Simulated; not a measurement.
The same hydrolysis along the group B, Al, In.

Program: an electronic-structure code. Geometries: PBE0-D4/def2-TZVP. ΔE: electronic, gas phase. CBS: MP2 limit from def2 TZ/QZ plus the TZ coupled-cluster correction, frozen cores. This one scheme is used for every species. DFT in def2-TZVPP. def2 core potentials past Kr. For In outer-core shells are correlated without core-valence functions, which leaves a few kJ/mol of doubt a bond. One conformer a species, not always the lowest.

| reaction | ωB97X-V (eV) | CCSD(T)/CBS(def2) (eV) |
| --- | --- | --- |
| `COB(O)O[SiH3]` + H₂O → `OB(O)O[SiH3]` + CH₃OH | -0.12 | -0.07 |
| `C[O][Al]([OH])[O][SiH3]` + H₂O → `[OH][Al]([OH])[O][SiH3]` + CH₃OH | -0.04 | -0.02 |
| `C[O][In]([OH])[O][SiH3]` + H₂O → `[OH][In]([OH])[O][SiH3]` + CH₃OH | -0.07 | -0.03 |

Largest T1 diagnostic: 0.016, for `[OH][In]([OH])[O][SiH3]`.

Wall times of runs on species here: PBE0-D4/def2-TZVP vibrational analysis (5 runs), 0.8 s to 2.9 min each. They ran on 2 to 4 threads of AMD EPYC 7R13 or Arm Neoverse V1 (where recorded), plus one NVIDIA H100 GPU for one of the runs. Some shared hosts and GPUs; development build.
